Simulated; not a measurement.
Someone proposes this structure and relaxes it. [Li(OH)]+ (intended: bonds Li1–O2, O2–H3), bond Li1-O2 stretched by 0.9 A.

```xyz
3

Li    -1.2426    -1.0613    -1.0316
O      0.3138     0.2744     0.2611
H      0.9287     0.7869     0.7706
```
Charge +1, spin multiplicity 2.

Problem. What does the optimisation end at, by frozen-core MP2/def2-TZVP, unrestricted?

Solution. After 5 energy evaluations the energy has fallen by 5.98 kcal/mol and the intended bonds are there. Against the start: Newly counted as bonds: Li1–O2 (2.42 → 1.89 Å). The end point (C∞v): saddle of order 2, 157i, 157i cm⁻¹. The lowest imaginary mode moves mainly H3. The symmetry of the start probably held the run here.
Followed downhill from there, the structure relaxes by a further 0.08 kcal/mol and now the bonds are those of the previous point (now against before: sorted bond angles differing by up to 24°). The end point (Cs): minimum.

Final geometry:
Bonds (Å): Li1–O2 1.903, O2–H3 0.975; angles (°): Li1–O2–H3 154.9.

At the end point <S²> of the reference = 0.76. Frozen core orbitals: 1, fewer than the noble-gas cores hold. Bonds are judged by distance (1.2 times the sum of covalent radii, 1.32 for bridging hydrogen, 1.5 where pieces are held stiffly; atoms across a flat four-ring of two O, N, S or halogen bridges, and doubly bridged s-block atoms, are not joined).
